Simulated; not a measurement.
```yaml
crystal:
  periodic: [false, false, false]
  atoms:
    - {symbol: C, position_ang: [2.628503, -1.430169, -0.392440]}
    - {symbol: O, position_ang: [1.322741, -1.074947, 0.047704]}
    - {symbol: C, position_ang: [0.840635, 0.053803, -0.478195]}
    - {symbol: O, position_ang: [1.433537, 0.745885, -1.266799]}
    - {symbol: C, position_ang: [-0.499341, 0.368464, 0.007795]}
    - {symbol: C, position_ang: [-1.306897, 1.420976, -0.294904]}
    - {symbol: C, position_ang: [-2.494353, 1.235564, 0.456232]}
    - {symbol: C, position_ang: [-2.313839, 0.084955, 1.155652]}
    - {symbol: O, position_ang: [-1.111894, -0.452022, 0.895601]}
    - {symbol: H, position_ang: [3.347056, -0.651929, -0.131321]}
    - {symbol: H, position_ang: [2.643900, -1.573519, -1.473797]}
    - {symbol: H, position_ang: [2.869783, -2.359108, 0.118973]}
    - {symbol: H, position_ang: [-1.060813, 2.219712, -0.975346]}
    - {symbol: H, position_ang: [-3.366843, 1.868228, 0.477410]}
    - {symbol: H, position_ang: [-2.932174, -0.455894, 1.853426]}
basis:
  gaussian: {orbitals: def2-TZVPD}
magnetization: {spin_polarized: true, initial_magnetization: 1}
hamiltonian: {xc: {name: r2SCANh}}
accuracy: high
scf: {lower_state_search: full}
output: {forces: true}
```

```sh
$ dft run in.yaml --threads 2 --pin off --events-out ev --progress --plain --max-ram 32768MiB --backend cuda --devices 0, --max-vram 18GiB
```

Shortened log:

```
Error: a molecule whose nuclei and cores have a total charge of 66 cannot have a net charge of 0 together with 1 unpaired electrons
```

(1) What is wrong with this run?

Answers

(1) The number of unpaired electrons doesn't fit the electron count. The input was rejected before any iteration.
